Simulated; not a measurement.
# Nudged elastic band run: GeH₅Sb

input.yaml

```yaml
crystal:
  periodic: [false, false, false]
  atoms:
    - { symbol: Ge, position_ang: [-0.531903, -0.605815, -0.533091] }
    - { symbol: Sb, position_ang: [0.711209, 1.578768, 0.214839] }
    - { symbol: H, position_ang: [-0.386701, -1.751165, 0.480795] }
    - { symbol: H, position_ang: [-2.025423, -0.288461, -0.717809] }
    - { symbol: H, position_ang: [0.037864, -1.061707, -1.886959] }
    - { symbol: H, position_ang: [0.089186, 1.440027, 1.800337] }
    - { symbol: H, position_ang: [2.105768, 0.688354, 0.641897] }
basis:
  gaussian: { orbitals: def2-TZVP }
hamiltonian:
  xc: pbe0
neb:
  order_check: false
  images: 5
  f_tol: 0.05
  max_iterations: 60
  initial_path: idpp
  final_atoms:
    - { symbol: Ge, position_ang: [-0.44082991, -0.73868656, -0.43869816] }
    - { symbol: Sb, position_ang: [1.36785771, 0.61169087, 0.89588527] }
    - { symbol: H, position_ang: [-0.9149463, -1.92331388, 0.42063656] }
    - { symbol: H, position_ang: [-1.65724572, 0.11842797, -0.82218176] }
    - { symbol: H, position_ang: [0.20131037, -1.29668047, -1.72043935] }
    - { symbol: H, position_ang: [0.16727106, 1.32332357, 1.88159706] }
    - { symbol: H, position_ang: [1.27658278, 1.9052395, -0.21679063] }
```

Launched with:

```bash
$ dft run input.yaml --threads 2 --pin off --max-ram 3072MiB --backend cpu --events-out ev --progress --plain --runs-dir out
```

Output, in part (warnings, iteration lines, the closing report on the highest movable image, with atoms numbered from 0):

```
NEB end point (image 0): max|allowed force component| = 7.045e-3 eV/Å (the criterion of neb.relax_end_points is 1.000e-2)
NEB end point (image 6): max|allowed force component| = 1.807e-3 eV/Å (the criterion of neb.relax_end_points is 1.000e-2)
NEB iter   1: max|band force component| = 1.462e0 eV/Å  barrier→ = 1.9437 eV  barrier← = 1.9437 eV  Δτ_max = 0.1997 Å  (185 SCF iters)
NEB iter   2: max|band force component| = 6.469e-1 eV/Å  barrier→ = 1.7321 eV  barrier← = 1.7322 eV  Δτ_max = 0.1038 Å  (153 SCF iters)
NEB iter   3: max|band force component| = 2.701e-1 eV/Å  barrier→ = 1.6783 eV  barrier← = 1.6783 eV  CI = image 3  Δτ_max = 0.2000 Å  (144 SCF iters)
NEB iter   4: max|band force component| = 2.281e-1 eV/Å  barrier→ = 1.6210 eV  barrier← = 1.6210 eV  CI = image 3  Δτ_max = 0.1765 Å  (141 SCF iters)
NEB iter   5: max|band force component| = 1.323e-1 eV/Å  barrier→ = 1.6167 eV  barrier← = 1.6167 eV  CI = image 3  Δτ_max = 0.2000 Å  (143 SCF iters)
NEB iter   6: max|band force component| = 1.912e-1 eV/Å  barrier→ = 1.6166 eV  barrier← = 1.6166 eV  CI = image 3  Δτ_max = 0.0996 Å  (144 SCF iters)
NEB iter   7: max|band force component| = 4.101e-2 eV/Å  barrier→ = 1.6166 eV  barrier← = 1.6166 eV  CI = image 3  Δτ_max = 0.0000 Å  (372 SCF iters)
Total energy: -63128.54106195 eV, -2319.9310939646 hartree
Atom 0 at    -0.719052    -0.641769    -0.614275 Å, force     0.000707     0.000662     0.000338 eV/Å
Atom 1 at     0.835217     0.780215     0.783803 Å, force     0.000971     0.000309     0.000099 eV/Å
Atom 2 at    -1.054876    -1.957076     0.102608 Å, force    -0.000849    -0.000062    -0.000354 eV/Å
Atom 3 at    -2.014401     0.116425    -0.936387 Å, force    -0.000375    -0.000730    -0.000178 eV/Å
Atom 4 at     0.107013    -0.894216    -1.879958 Å, force    -0.000376    -0.000447    -0.000226 eV/Å
Atom 5 at     0.499695     1.390137     2.287058 Å, force    -0.000099    -0.000135     0.000124 eV/Å
Atom 6 at     2.346405     1.206285     0.257160 Å, force     0.000020     0.000402     0.000198 eV/Å
Dipole moment:    -0.139272    -0.121436    -0.113767 e Å
```

It converged. Neighbouring images differ by up to 1.3 eV, so the band resolves the path poorly. A vibrational analysis at the climbing image gives one clearly imaginary mode, 793i cm⁻¹: a first-order saddle point.

Final band (atoms are numbered from 1 in the order of the input):

```csv
image,path coordinate (Å),energy (kcal/mol),height of Sb2 over the plane of its neighbours (Å)
0,0.00,0.0,1.07
1,0.72,0.4,1.08
2,1.45,6.3,0.79
3,2.18,37.3,0.00
4,2.91,6.3,-0.79
5,3.64,0.4,-1.09
6,4.36,0.0,-1.07
```

The run took 94 s on 2 threads of Arm Neoverse V2, with other jobs on the host, peak memory 0.28 GiB.
